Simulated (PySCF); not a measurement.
Saddle point of CH$_{5}$BF$_{2}$S, singlet (CH₃BF₂ ([CH3][B]([F])[F]) + H₂S → BHSF₂ ([F][B]([F])[SH]) + CH₄; bonds formed: B1–S6, C2–H5; bonds broken: B1–C2, H5–S6), PBE0-D4/def2-TZVP structure:

```
atom    x (Å)    y (Å)    z (Å)
  B1  -0.8001   0.1943  -0.0279
  C2   0.7742   0.0352  -0.7956
  F3  -1.7210  -0.3814  -0.8239
  F4  -0.9659   1.4802   0.3355
  H5   0.3301  -0.5908   0.3974
  S6  -0.6423  -0.9952   1.6736
  H7   1.6171   0.5394  -0.3232
  H8   1.0717  -0.9285  -1.2116
  H9   0.4298   0.6568  -1.6276
 H10  -0.0939  -0.0101   2.4034
```

Energies are electronic, without zero-point energy. Barriers and step energies count from the start structure reached by relaxing down the imaginary mode; all methods use the PBE0-D4 structures, on which another method's saddle can fall below an end. Program: PySCF 2.14 with density fitting (its default auxiliary sets; JK sets also for MP2 and CCSD(T)). Basis: def2-TZVPP, with def2-QZVPP for the basis limit. Cores are frozen in the correlated methods. B3LYP uses VWN-RPA correlation. Extrapolation: Hartree–Fock as exp(−7.88 √X), correlation as X^−2.97.

```json
{"method": "SPW92", "barrier (kcal/mol)": "23.11", "step energy (kcal/mol)": "-9.14"}
{"method": "PBE-D4", "barrier (kcal/mol)": "?", "step energy (kcal/mol)": "-10.97"}
{"method": "r2SCAN-D4", "barrier (kcal/mol)": "?", "step energy (kcal/mol)": "-10.97"}
{"method": "PBE0-D4", "barrier (kcal/mol)": "35.49", "step energy (kcal/mol)": "-10.44"}
{"method": "B3LYP-D4", "barrier (kcal/mol)": "41.64", "step energy (kcal/mol)": "-10.21"}
{"method": "BHLYP-D4", "barrier (kcal/mol)": "47.22", "step energy (kcal/mol)": "-9.64"}
{"method": "wB97M-V", "barrier (kcal/mol)": "41.36", "step energy (kcal/mol)": "-9.44"}
{"method": "HF", "barrier (kcal/mol)": "62.23", "step energy (kcal/mol)": "-10.11"}
{"method": "MP2", "barrier (kcal/mol)": "?", "step energy (kcal/mol)": "-10.76"}
{"method": "CCSD", "barrier (kcal/mol)": "46.17", "step energy (kcal/mol)": "-9.63"}
{"method": "CCSD(T)", "barrier (kcal/mol)": "42.63", "step energy (kcal/mol)": "-9.99"}
```

Task: Fill in the withheld barriers. (Judge from chemistry; the value comes from the calculation.)

Result: The calculation gives: r2SCAN-D4 34.36; MP2 39.45; PBE-D4 31.25 kcal/mol. Each is the energy of the saddle less that of the start structure, by the same method.

For comparison, the barrier by CCSD(T) at an estimated basis limit (MP2 extrapolated from triple and quadruple zeta, plus CCSD(T) − MP2 in triple zeta) is 41.28 kcal/mol.

The T1 diagnostic stays at or below 0.012. The end structure is not quite a true minimum (one mode of 36i cm⁻¹).

Labels in which every atom is bracketed show which atoms are joined, not bond orders.

For scale, one of the runs: CCSD(T)/def2-TZVPP, 236 basis functions, launched by `OMP_NUM_THREADS=4 python run.py`. Time: 19 min of wall clock on 4 CPU threads of an Arm Neoverse V2; the host was shared. Peak host memory: 5.2 GiB.
